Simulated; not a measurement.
Reactions of CH5AlO2S, SMILES `C[O][Al]([OH])[SH]`.

Program: an electronic-structure code. Geometries: PBE0-D4/def2-TZVP. ΔE: electronic, gas phase. CCSD(T)/CBS adds triple-zeta CCSD(T) − MP2 to the extrapolated MP2 energy (def2 sets, frozen cores). This one scheme is used for every species. def2 core potentials past Kr. For Br, Ge, Hf, Sn outer-core shells are correlated without core-valence functions, which leaves a few kJ/mol of doubt a bond. Scalar relativity is left out up to krypton. Each species was taken in one conformer, which may not be the lowest.

Task: Order these by ΔE at CCSD(T)/CBS, lowest first. (Estimate.)
A. `C[O][Al]([OH])[SH]` + `C[O][Ge][OH]` → `C[O][Al]([OH])[OH]` + `C[O][Ge][SH]`
B. `C[O][Al]([OH])[SH]` + `CB(N)S` → `[NH2][Al]([OH])[SH]` + `COB(C)S`
C. `C[O][Al]([OH])[SH]` + `[NH2][SnH2][OH]` → `[CH3][SnH]([NH2])[OH]` + `[OH][Al]([OH])[SH]`
D. `C[O][Al]([OH])[SH]` + `[CH3][GeH]([NH2])[Cl]` → `[CH3][Al]([OH])[SH]` + `C[O][GeH]([NH2])[Cl]`
E. `C[O][Al]([OH])[SH]` + CH₄ → `[CH3][Al]([OH])[SH]` + CH₃OH
F. `C[O][Al]([OH])[SH]` + `[F][Hf]([F])([SH])[Cl]` → `C[O][Al]([F])[SH]` + `[OH][Hf]([F])([SH])[Cl]`
G. `C[O][Al]([OH])[SH]` + `COB(C)Br` → `C[O][Al]([SH])[Br]` + `COB(C)O`

Result: C (-26.0 kcal/mol), G (-17.5 kcal/mol), A (-6.1 kcal/mol), F (-4.0 kcal/mol), B (+4.2 kcal/mol), D (+20.2 kcal/mol), E (+30.4 kcal/mol).

Largest T1 diagnostic: 0.016, for `[F][Hf]([F])([SH])[Cl]`.

Wall-clock times of runs on species here: PBE0-D4/def2-TZVP vibrational analysis (16 runs), 1.7 s to 5.1 min each. They ran on 2 to 4 threads of various AMD EPYC and Arm Neoverse processors (where recorded), plus one NVIDIA H100 GPU for one of the runs. Some shared hosts and GPUs; development build.
